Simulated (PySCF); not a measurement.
**Correlation energy of Th⁷⁸⁺ (thorium, charge +78)**

[Ne] 3s2, closed-shell 1S. Calculation: PySCF 2.14, in an uncontracted even-tempered set (16 s from 28 bohr⁻², ratio 2.5; 12 p from 37 bohr⁻², ratio 2.5; 4 d from 130 bohr⁻², ratio 2.7; 4 f from 200 bohr⁻², ratio 2.7); scalar relativity by spin-free X2C-1e. Frozen: 1s2; 10 electrons correlated; the 16 highest virtual orbitals of each spin left out.

| level | correlation energy (mhartree) |
| --- | --- |
| CCSD | -502.99 |
| (T) | -0.17 |
| CCSD(T) | -503.16 |

Diagnostics: T1 = 5.6e-05, D1 = 0.0002, largest double amplitude 0.019.

Cost of the coupled-cluster step: about 4 core-seconds, for 10 correlated electrons.

Iterations:

```
CC2 = 0
CCSD nocc = 5, nmo = 83
frozen orbitals [0, 84, 85, 86, 87, 88, 89, 90, 91, 92, 93, 94, 95, 96, 97, 98, 99]
max_cycle = 100
direct = 0
conv_tol = 1e-08
conv_tol_normt = 1e-06
diis_space = 8
diis_start_cycle = 0
Init t2, MP2 energy = -18051.3356007376  E_corr(MP2) -0.496110083674108
Init E_corr(CCSD) = -0.49611008367411
cycle = 1  E_corr(CCSD) = -0.502229516396736  dE = -0.00611943272  norm(t1,t2) = 0.0028558
cycle = 2  E_corr(CCSD) = -0.502907850275696  dE = -0.000678333879  norm(t1,t2) = 0.000333747
cycle = 3  E_corr(CCSD) = -0.502993945412717  dE = -8.6095137e-05  norm(t1,t2) = 3.97724e-05
cycle = 4  E_corr(CCSD) = -0.502993894268636  dE = 5.11440806e-08  norm(t1,t2) = 1.44257e-07
cycle = 5  E_corr(CCSD) = -0.502993893908397  dE = 3.60239283e-10  norm(t1,t2) = 5.47369e-10
CCSD converged
E(CCSD) = -18051.34248454787  E_corr = -0.5029938939083971
CCSD(T) correction = -0.000169097913590633
```

At this charge the one-electron X2C treatment keeps the bare 1/r₁₂, with no two-electron picture change or Breit term. The effect here is smaller than on the frozen 1s shell; and a scalar Hamiltonian misses the large spin-orbit splitting of the p shells, which matters for ns² → np² pairs.
